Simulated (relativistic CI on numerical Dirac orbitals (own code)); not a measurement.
# Calculated levels, Md¹⁸⁺

Computed by Dirac-Coulomb-Breit CI, KLI orbitals optimised for each configuration, a model potential for QED, unscaled Slater integrals (own radial code, finite nucleus).

CI space (outside the closed core [Xe] 4f14): 5d¹⁰5f³6s², 5d¹⁰5f²6s²6p, 5d¹⁰5f⁵, 5d¹⁰5f⁴6s, 5d¹⁰5f³6s6p, 5d¹⁰5f²6s6p², 5d¹⁰5f⁴6p, 5d¹⁰5f³6s6d, 5d¹⁰5f²6s²5g, 5d¹⁰5f6s²6p6d, 5d¹⁰5f²6s²6d, 5d⁹5f⁴6s², 5d¹⁰5f³6s6f, 5d¹⁰5f⁴6d, 5d¹⁰5f6s²6p7s, 5d¹⁰5f6s²5g6p, 5d¹⁰5f²6s²7s, 5d¹⁰5f⁴7s, 5d¹⁰5f²6s²6f, 5d¹⁰5f²6s²7p, 5d¹⁰5f6s²6p6g, 5d¹⁰5f²6s²8s, 5d¹⁰5f6s²6f7s, 5d¹⁰5f6s²6p², 5d¹⁰6s²6p³, 5d¹⁰5f6s6p³, 5d¹⁰5f6s6p²6d, 5d¹⁰6s²5g6p², 5d¹⁰6s²6p²6d, 5d¹⁰5f6s²6d², 5d¹⁰6s²6p6d², 5d¹⁰5f6s6p6d², 5d¹⁰5f6s6d³, 5d¹⁰6s²5g6d², 5d¹⁰6s²6d³, 5d¹⁰5f6s²7s², 5d¹⁰6s²6p7s², 5d¹⁰5f6s6p7s², 5d¹⁰5f6s6d7s², 5d¹⁰6s²5g7s², 5d¹⁰6s²6d7s². Double excitations out of closed p, d and f shells are left out; levels of such configurations are missing from the list, as are those of other unlisted configurations, and high levels can miss mixing partners.

The lowest level is 5d¹⁰5f³6s² ⁴I°9/2, with 73 % of that term; Hund's rules for 5d¹⁰5f³6s² give ⁴I° with J = 9/2, in agreement.

| No. | Configuration | Term | J | E (cm⁻¹) | % | Lifetime (s) |
| --- | --- | --- | --- | --- | --- | --- |
| 1 | 5d¹⁰5f³6s² | ⁴I° | 9/2 | 0.0 | 73 |  |
| 2 | 5d¹⁰5f³6s² | ⁴F° | 3/2 | 18451.7 | 39 |  |
| 3 | 5d¹⁰5f³6s² | ⁴I° | 11/2 | 20968.5 | 91 | 3.17e-03 |
| 4 | 5d¹⁰5f³6s² | ⁴G° | 5/2 | 31603.0 | 47 | 1.08e-01 |
| 5 | 5d¹⁰5f³6s² | ²G° | 9/2 | 33585.6 | 34 | 3.75e-03 |
| 6 | 5d¹⁰5f³6s² | ⁴I° | 13/2 | 35563.8 | 74 | 9.57e-03 |
| 7 | 5d¹⁰5f³6s² | ⁴S° | 3/2 | 38062.0 | 45 | 7.40e-03 |
| 8 | 5d¹⁰5f³6s² | ⁴F° | 5/2 | 39562.1 | 59 | 6.34e-03 |
| 9 | 5d¹⁰5f³6s² | ²G° | 7/2 | 41182.2 | 49 | 1.89e-02 |
| 10 | 5d¹⁰5f³6s² | ⁴I° | 15/2 | 46916.7 | 52 | 3.31e-02 |
| 11 | 5d¹⁰5f³6s² | ⁴G° | 7/2 | 49191.5 | 64 | 5.33e-03 |
| 12 | 5f²(3H)6p | ⁴I° | 9/2 | 50627.8 | 52 |  |
| 13 | 5d¹⁰5f³6s² | ²H° | 11/2 | 54122.6 | 44 | 1.02e-02 |
| 14 | 5d¹⁰5f³6s² | ²K° | 13/2 | 55769.9 | 67 | 1.93e-03 |
| 15 | 5d¹⁰5f³6s² | ⁴D° | 3/2 | 56479.5 | 31 | 5.21e-03 |
| 16 | 5d¹⁰5f³6s² | ²D° | 5/2 | 57625.2 | 38 | 4.39e-03 |
| 17 | 5d¹⁰5f³6s² | ²P° | 1/2 | 57781.9 | 55 | 3.49e-03 |
| 18 | 5d¹⁰5f³6s² | ⁴F° | 9/2 | 57814.4 | 46 | 5.31e-03 |
| 19 | 5d¹⁰5f³6s² | ²G° | 7/2 | 63884.2 | 28 | 4.14e-03 |
| 20 | 5d¹⁰5f³6s² | ⁴G° | 9/2 | 64824.3 | 62 | 2.32e-03 |
| 21 | 5d¹⁰5f³6s² | ²L° | 15/2 | 66942.9 | 54 | 3.29e-03 |
| 22 | 5f²(3F)6p | ⁴G° | 5/2 | 67070.1 | 49 | 2.09e-02 |
| 23 | 5d¹⁰5f³6s² | ²D° | 3/2 | 67953.7 | 34 | 2.35e-03 |
| 24 | 5f²(3H)6p | ⁴H° | 7/2 | 68366.2 | 23 |  |
| 25 | 5d¹⁰5f³6s² | ²H° | 11/2 | 68878.5 | 67 | 3.59e-03 |
| 26 | 5d¹⁰5f³6s² | ²D° | 5/2 | 74470.4 | 67 | 2.65e-03 |
| 27 | 5f²(3F)6p | ²D° | 3/2 | 77300.4 | 30 |  |
| 28 | 5d¹⁰5f³6s² | ⁴G° | 11/2 | 77789.9 | 46 | 3.44e-03 |
| 29 | 5d¹⁰5f³6s² | ⁴D° | 1/2 | 78364.7 | 52 | 4.14e-03 |
| 30 | 5d¹⁰5f³6s² | ²H° | 9/2 | 80217.3 | 51 | 2.65e-03 |
| 31 | 5d¹⁰5f³6s² | ⁴D° | 7/2 | 82439.2 | 78 | 4.70e-03 |
| 32 | 5d¹⁰5f³6s² | ²I° | 13/2 | 82758.5 | 82 | 4.88e-03 |
| 33 | 5f²(3H)6p | ⁴H° | 9/2 | 84300.4 | 26 | 5.03e-03 |
| 34 | 5f²(3H)6p | ⁴I° | 11/2 | 86370.1 | 37 | 1.28e-03 |
| 35 | 5f²(3F)6p | ⁴G° | 7/2 | 87800.3 | 31 | 6.57e-03 |
| 36 | 5d¹⁰5f³6s² | ²L° | 17/2 | 88982.5 | 100 | 5.54e-03 |
| 37 | 5d¹⁰5f³6s² | ²F° | 5/2 | 89398.1 | 31 | 1.52e-03 |
| 38 | 5d¹⁰5f³6s² | ²D° | 3/2 | 89992.9 | 48 | 1.57e-03 |
| 39 | 5d¹⁰5f³6s² | ²G° | 9/2 | 91626.3 | 47 | 1.84e-03 |
| 40 | 5d¹⁰5f³6s² | ²K° | 15/2 | 91670.6 | 54 | 1.53e-03 |
| 41 | 5d¹⁰5f³6s² | ⁴D° | 5/2 | 93773.7 | 27 | 2.20e-03 |
| 42 | 5f²(1G)6p | ²H° | 9/2 | 97409.5 | 25 | 2.05e-03 |
| 43 | 5f²(3F)6p | ²F° | 7/2 | 97422.7 | 27 | 2.19e-03 |
| 44 | 5d¹⁰5f³6s² | ²D° | 3/2 | 103397.5 | 49 | 1.17e-03 |
| 45 | 5d¹⁰5f³6s² | ²H° | 11/2 | 103469.9 | 27 | 1.82e-03 |
| 46 | 5f²(3H)6p | ²I° | 13/2 | 105396.0 | 36 | 4.39e-03 |
| 47 | 5f²(3P)6p | ⁴D° | 1/2 | 106585.3 | 37 | 1.02e-02 |
| 48 | 5f²(1D)6p | ²D° | 3/2 | 109468.2 | 29 | 3.72e-03 |
| 49 | 5f²(3H)6p | ⁴G° | 11/2 | 110608.2 | 33 | 1.75e-03 |
| 50 | 5d¹⁰5f³6s² | ²F° | 7/2 | 110728.5 | 49 | 1.76e-03 |
| 51 | 5d¹⁰5f³6s² | ²D° | 5/2 | 112309.7 | 36 | 1.30e-03 |
| 52 | 5d¹⁰5f³6s² | ²G° | 9/2 | 112604.9 | 70 | 1.97e-03 |
| 53 | 5d¹⁰5f³6s² | ²F° | 7/2 | 113023.5 | 38 | 2.38e-03 |
| 54 | 5f²(3P)6p | ⁴P° | 1/2 | 114398.6 | 42 | 5.25e-03 |
| 55 | 5f²(1D)6p | ²F° | 5/2 | 119170.7 | 28 | 1.49e-03 |
| 56 | 5f²(1G)6p | ²F° | 7/2 | 122464.9 | 26 | 1.73e-03 |
| 57 | 5f²(3F)6p | ²G° | 9/2 | 130071.1 | 28 | 8.01e-04 |
| 58 | 5f²(1I)6p | ²H° | 11/2 | 130713.3 | 47 | 2.08e-03 |
| 59 | 5f²(3P)6p | ⁴D° | 3/2 | 131384.7 | 37 | 1.97e-03 |
| 60 | 5f²(1I)6p | ²K° | 13/2 | 133298.0 | 42 | 8.98e-04 |
| 61 | 5f6p²(1S) | ²F° | 5/2 | 135029.8 | 27 | 3.59e-03 |
| 62 | 5f²(1D)6p | ²P° | 3/2 | 144994.5 | 28 | 1.21e-03 |
| 63 | 5d¹⁰5f³6s² | ²F° | 7/2 | 146502.8 | 53 | 7.33e-04 |
| 64 | 5f²(1D)6p | ²F° | 5/2 | 149771.1 | 31 | 8.43e-04 |
| 65 | 5d¹⁰5f³6s² | ²F° | 5/2 | 158632.7 | 85 | 1.08e-03 |
| 66 | 5f6p²(1S) | ²F° | 7/2 | 177044.9 | 24 | 1.14e-03 |
| 67 | 5f⁴(5I)6s | ⁶I | 7/2 | 180845.3 | 75 | 2.75e-07 |
| 68 | 5f²(1S)6p | ²P° | 1/2 | 185437.1 | 84 | 4.00e-04 |
| 69 | 5f⁴(5I)6s | ⁶I | 9/2 | 189157.6 | 72 | 2.28e-07 |
| 70 | 5f⁴(3F)6s | ⁴F | 3/2 | 200234.8 | 29 | 1.67e-08 |

Energies count from the lowest computed level; ° marks odd parity; lifetimes are radiative, by E1, M1, E2, M2, E3 decay to levels of this space only; some are left blank where a channel outside the calculation adds to the decay or the decay crosses a small, uncertain gap. Percentages are summed over parent terms; the parents shown are those of the largest component, closed shells are left out there.

The mean weight of the leading LS term, summed over parents, in these 70 levels is 47 %, and that of the leading jj configuration (from the same eigenvectors) 73 %, so jj coupling describes them better and the LS labels are nominal.

At this charge transitions that keep the count of f electrons are usually good to a few per cent. Terms inside the open d or f shell come out 10 to 20 % too wide with unscaled integrals. Levels that differ in their count of f electrons can be misplaced by several ten thousand cm⁻¹, since the correlation energy of f electrons is missing or only estimated; rates across such gaps can be off by orders of magnitude.

LS names give the leading component of a level, which can be under half, so a name can repeat, a term be missing and a line seem to break the LS rules.

The run behind this needed 13 s on one thread of Arm Neoverse V1. The host was shared, so the time is rough.
